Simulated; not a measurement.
Cartesian coordinates (Å):
SMILES: C(C#[NH+])=C
```xyz
8

C     -1.4135     0.0055    -0.1012
C     -0.2794    -0.0440     0.6157
C      0.9660     0.0022    -0.0182
N      1.9982     0.0385    -0.5155
H     -1.4146     0.0820    -1.1823
H     -2.3707    -0.0314     0.4056
H     -0.2523    -0.1206     1.6996
H      2.9039     0.0709    -0.9549
```
Charge +1, spin multiplicity 1.

These are frozen-core CCSD(T)/cc-pVTZ // r2SCAN-D4/def2-TZVP values and carry that method's errors.

| Item | Value |
|---|---|
| HF energy | -170.14347 Ha |
| MP2 correlation energy | -0.64455 Ha |

### Question
Estimate the CCSD correlation energy, the (T) correction, the total energy and the T1 diagnostic.

### Answer

```yaml
CCSD correlation energy: -0.66570 Ha
"(T) correction": -0.03332 Ha
CCSD(T) total energy: -170.84249 Ha
T1 diagnostic: 0.016
```
